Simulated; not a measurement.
All-electron atom: Ac41+ in [Kr] 4d10 4f2.

Method: scalar-relativistic Kohn-Sham, r2SCAN, spin-polarised, spherical densities, finite nucleus; open shells are filled with parallel spins first (spin-orbit coupling, left out, can overturn this in heavy ions); meta-GGA in the generalised Kohn-Sham scheme; Fermi nuclear charge, rms radius 5.6697 fm; computed with a radial shooting solver on a logarithmic mesh with Libxc functionals.

Energy parts (eV):
total: -671681.12
kinetic: 783164.26
electron-nucleus: -1606358.17
Hartree: 161705.20
exchange-correlation: -10192.42

Orbitals (lengths in bohr, moments of r in powers of bohr; <r^-3> diverges for s and p1/2):
[
 {"orbital": "1s up", "occ.": "1", "eigenvalue (eV)": "-108838.1", "<r^-3>": "-", "<r^2>": "0.0002873", "<1/r>": "115.7"},
 {"orbital": "1s down", "occ.": "1", "eigenvalue (eV)": "-108838.1", "<r^-3>": "-", "<r^2>": "0.0002873", "<1/r>": "115.7"},
 {"orbital": "2s up", "occ.": "1", "eigenvalue (eV)": "-21535.32", "<r^-3>": "-", "<r^2>": "0.004310", "<1/r>": "27.26"},
 {"orbital": "2s down", "occ.": "1", "eigenvalue (eV)": "-21535.25", "<r^-3>": "-", "<r^2>": "0.004310", "<1/r>": "27.26"},
 {"orbital": "2p up", "occ.": "3", "eigenvalue (eV)": "-18366.09", "<r^-3>": "41320", "<r^2>": "0.003792", "<1/r>": "23.16"},
 {"orbital": "2p down", "occ.": "3", "eigenvalue (eV)": "-18366.00", "<r^-3>": "41320", "<r^2>": "0.003792", "<1/r>": "23.16"},
 {"orbital": "3s up", "occ.": "1", "eigenvalue (eV)": "-6661.559", "<r^-3>": "-", "<r^2>": "0.02729", "<1/r>": "10.14"},
 {"orbital": "3s down", "occ.": "1", "eigenvalue (eV)": "-6657.025", "<r^-3>": "-", "<r^2>": "0.02726", "<1/r>": "10.15"},
 {"orbital": "3p up", "occ.": "3", "eigenvalue (eV)": "-5767.764", "<r^-3>": "10050", "<r^2>": "0.02881", "<1/r>": "8.978"},
 {"orbital": "3p down", "occ.": "3", "eigenvalue (eV)": "-5763.024", "<r^-3>": "10070", "<r^2>": "0.02878", "<1/r>": "8.984"},
 {"orbital": "3d up", "occ.": "5", "eigenvalue (eV)": "-4957.964", "<r^-3>": "1145", "<r^2>": "0.02388", "<1/r>": "8.343"},
 {"orbital": "3d down", "occ.": "5", "eigenvalue (eV)": "-4954.322", "<r^-3>": "1146", "<r^2>": "0.02384", "<1/r>": "8.349"},
 {"orbital": "4s up", "occ.": "1", "eigenvalue (eV)": "-2790.027", "<r^-3>": "-", "<r^2>": "0.1155", "<1/r>": "4.672"},
 {"orbital": "4s down", "occ.": "1", "eigenvalue (eV)": "-2784.064", "<r^-3>": "-", "<r^2>": "0.1157", "<1/r>": "4.665"},
 {"orbital": "4p up", "occ.": "3", "eigenvalue (eV)": "-2474.367", "<r^-3>": "3041", "<r^2>": "0.1285", "<1/r>": "4.221"},
 {"orbital": "4p down", "occ.": "3", "eigenvalue (eV)": "-2468.848", "<r^-3>": "3029", "<r^2>": "0.1288", "<1/r>": "4.214"},
 {"orbital": "4d up", "occ.": "5", "eigenvalue (eV)": "-2155.057", "<r^-3>": "334.5", "<r^2>": "0.1316", "<1/r>": "3.905"},
 {"orbital": "4d down", "occ.": "5", "eigenvalue (eV)": "-2149.355", "<r^-3>": "333.1", "<r^2>": "0.1319", "<1/r>": "3.898"},
 {"orbital": "4f up", "occ.": "2", "eigenvalue (eV)": "-1843.706", "<r^-3>": "81.41", "<r^2>": "0.1140", "<1/r>": "3.646"},
 {"orbital": "4f down", "occ.": "0", "eigenvalue (eV)": "-1836.673", "<r^-3>": "81.26", "<r^2>": "0.1143", "<1/r>": "3.642"},
 {"orbital": "5s up", "occ.": "0", "eigenvalue (eV)": "-1491.409", "<r^-3>": "-", "<r^2>": "0.3645", "<1/r>": "2.561"},
 {"orbital": "5s down", "occ.": "0", "eigenvalue (eV)": "-1487.746", "<r^-3>": "-", "<r^2>": "0.3652", "<1/r>": "2.559"},
 {"orbital": "5p up", "occ.": "0", "eigenvalue (eV)": "-1357.868", "<r^-3>": "1198", "<r^2>": "0.4095", "<1/r>": "2.351"},
 {"orbital": "5p down", "occ.": "0", "eigenvalue (eV)": "-1354.238", "<r^-3>": "1196", "<r^2>": "0.4106", "<1/r>": "2.348"}
]

The highest occupied level is 4f up at -1843.7 eV. The electron density at the nucleus is 5.303e+06 e/bohr^3 (large components only). Summed over all electrons, <r^2> = 3.046 bohr^2, which gives a Langevin (diamagnetic) susceptibility term of -2.41 x 10^-6 cm^3/mol. The spin density at the nucleus is -24.92 e/bohr^3 (1s 0.07, 2s -6.36, 3s -97.54, 4s 78.92). Spin moment in Bohr magnetons: 2. The density falls to 0.001 e/bohr^3 at r = 0.97 bohr.

The run behind this took 0.17 s of wall time on one thread (processor not recorded).
